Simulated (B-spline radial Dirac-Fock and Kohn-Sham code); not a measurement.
Dipole and non-dipole photoemission parameters of Rf 4d5/2

System: the Rf atom, 1s2 2s2 2p6 3s2 3p6 3d10 4s2 4p6 4d10 4f14 5s2 5p6 5d10 5f14 6s2 6p6 6d2 7s2 (predicted ground configuration); threshold 1149.2 eV (orbital energy of the model). The computed values come from a radial finite-basis atomic code: Dirac-Hartree-Slater photoionisation with a Latter tail; cross sections with all multipoles, angular parameters from the dipole term and its interference with E2.

The run's input, task.json:

```json
{"items": [{
  "Z": 104,
  "q": 0,
  "cfg": [[1, 0, 2], [2, 0, 2], [2, 1, 6], [3, 0, 2], [3, 1, 6], [3, 2, 10], [4, 0, 2], [4, 1, 6], [4, 2, 10], [4, 3, 14], [5, 0, 2], [5, 1, 6], [5, 2, 10], [5, 3, 14], [6, 0, 2], [6, 1, 6], [6, 2, 2], [7, 0, 2]],
  "A": 267,
  "rrms": 5.9532,
  "do": "xps",
  "hv": [56.2, 60, 60.8, 105.0, 143.0, 151.0, 201.0, 220.0, 332.0, 372.0, 519.0, 600, 800, 1040.0, 1220.0, 1253.6, 1560.0, 1800.0, 2000, 2984.4, 3150.0, 3220.0, 3290.0, 4440.0, 5000.0, 5580.0, 6350.0, 7660.0, 8047.8, 12000]
}]}
```

Run with: `python xray2_run.py task.json out`

For linearly polarised light dσ/dΩ = σ/(4π) [1 + β P₂(cos θ) + (δ + γ cos²θ) sin θ cos φ], with θ from the polarisation vector and φ the angle between the beam and the projection of the electron momentum on the plane normal to the polarisation.

```tsv
hν (eV)	σ (kb)	β	γ	δ
1220	318	-0.141	-0.063	-0.071
1253.6	318	-0.200	-0.075	-0.068
1560	267	0.392	0.183	0.170
1800	226	0.700	0.259	0.090
2000	196	0.866	0.217	0.052
2984.4	100	1.227	-0.041	0.010
3150	90.2	1.254	-0.057	0.010
3220	86.4	1.265	-0.062	0.011
3290	82.8	1.274	-0.065	0.011
4440	43.7	1.358	-0.009	0.026
5000	33.3	1.371	0.064	0.034
5580	25.7	1.377	0.153	0.043
6350	?	?	?	?
7660	11.5	1.360	0.512	0.073
8047.8	10.1	1.354	0.579	0.078
12000	3.28	1.271	1.190	0.135
```

Q: Give the values at 6350 eV.

A: σ = 18.7 kb, β = 1.375, γ = 0.282, δ = 0.054.
